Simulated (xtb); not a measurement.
C3H9O4Si, charge -1, singlet, at a GFN2-xTB geometry (a state made from the parent by changing its charge). Base run: xtb with GFN2-xTB.

Geometry (Å):
```xyz
17

C     -0.2807     2.2717     0.2745
O     -0.0976     1.2972    -0.6899
Si     0.0579    -0.3360    -0.2587
O      0.2505    -1.2131    -1.5031
O     -1.2452    -0.6343     0.7553
C     -2.4478    -0.7970     0.1087
O      1.2325    -0.3520     0.9392
C      2.5229    -0.2393     0.4777
H     -0.3659     3.2461    -0.2255
H     -1.1926     2.0952     0.8606
H      0.5623     2.3088     0.9776
H     -2.7653     0.1310    -0.3875
H     -2.3767    -1.5667    -0.6671
H     -3.2135    -1.0871     0.8390
H      3.2184    -0.3683     1.3164
H      2.7004     0.7436     0.0187
H      2.7344    -0.9931    -0.2880
```
Charge -1, spin multiplicity 1.
All else is at xtb's defaults.
Base energy -29.39221 Eh.

The base run was repeated with changes; each row names its change, and settings that it needs were set with it.

| change | ΔE vs base (mEh) | HOMO-LUMO gap (eV) | SCF cycles |
|---|---|---|---|
| base | 0.000 | 9.10 | 12 |
| etemp = 10000 | -1.652 | 9.13 | 12 |
| etemp = 5000 | -0.003 | 9.10 | 12 |
| file = coord | 0.000 | 9.10 | 12 |
| alpb = dmf | -89.630 | 9.22 | 13 |
| acc = 0.1 | 0.000 | 9.10 | 14 |
| etemp = 1000 | 0.000 | 9.10 | 12 |

ALPB and GBSA are two models with their own fitted parameters for each solvent, which aren't always the measured dielectric constant.
